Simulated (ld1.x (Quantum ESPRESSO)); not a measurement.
# Transferability test, TM potential for Cf (Z = 98)

ld1.x (Quantum ESPRESSO) 7.5 input, shortened:

```
&input
   title='Cf', zed=98., rel=0, dft='PZ', iswitch=3,
   config='[Rn] 5f9 6d1 7s2 7p0'
 /
 &inputp
   pseudotype=2, tm=.true., lloc=0,
   nlcc=.true., new_core_ps=.true.
 /
3
6P  2  1   6.00   0.00  2.70  2.70  0.0
6D  3  2   1.00   0.00  3.45  3.45  0.0
6S  1  0   2.00   0.00  2.55  2.55  0.0
 &test
   configts(1)='6s2 6p6 6d1 7s2 7p0'
 /
```

Occupied shells without a wave of their own: 7s. They enter only through the test configuration that unscreens the potential, and ld1.x also counts them in the model core charge.

Energies are relative to the spin-unpolarised reference configuration 6s2 6p6 6d1 7s2 7p0; without spin polarisation the order of configurations can differ from experiment. Not all tests gave a result: 2 of 9 tests not solved or not reliable. Left out of the table: 6s2 6p6 6d1 7s0 7p2 (solver errors, printed error -24.8 eV); 6s2 6p6 6d1 7s1 7p1 (solver errors, printed error -13.1 eV).

ld1.x takes every shell without a wave as core, so the model core holds the 7s electrons as well and exchange and correlation see them twice. This cancels in the reference configuration, but the file is broken for other ones, and its errors say nothing about a proper core correction.

```tsv
valence configuration	charge	ΔE all-electron (eV)	error AE − PS (meV)
6s2 6p6 6d1 7s1 7p0	+1	6.103	+282
6s2 6p6 6d1 7s0 7p0	+2	17.184	-609
6s2 6p6 6d0 7s0 7p0	+3	37.304	+620
6s2 6p6 6d1 7s1.5 7p0	+0.5	2.452	+248
6s1 6p6 6d1 7s2 7p0	+1	46.496	+2838
```

These tests converged, but a pseudo level misses the all-electron one widely, so the file describes the atom poorly there or has found another state: 6s2 6p6 6d1 7s1 7p0: 6d by 2.1 eV; 6s2 6p6 6d1 7s0 7p0: empty 7s by 6.9 eV; 6s2 6p6 6d0 7s0 7p0: empty 7s by 8.5 eV; 6s2 6p6 6d1 7s1.5 7p0: 6d by 2.4 eV; 6s1 6p6 6d1 7s2 7p0: 6p by 3.4 eV.

A Bessel basis up to 400 Ry misses an occupied level by 0.11 Ry, so cutoffs and ghosts were not judged. The potential misses its own reference levels by up to 2.6 eV, so it is not fit for use.

The calculation behind this took 2.6 s of wall time on one thread (processor not recorded).
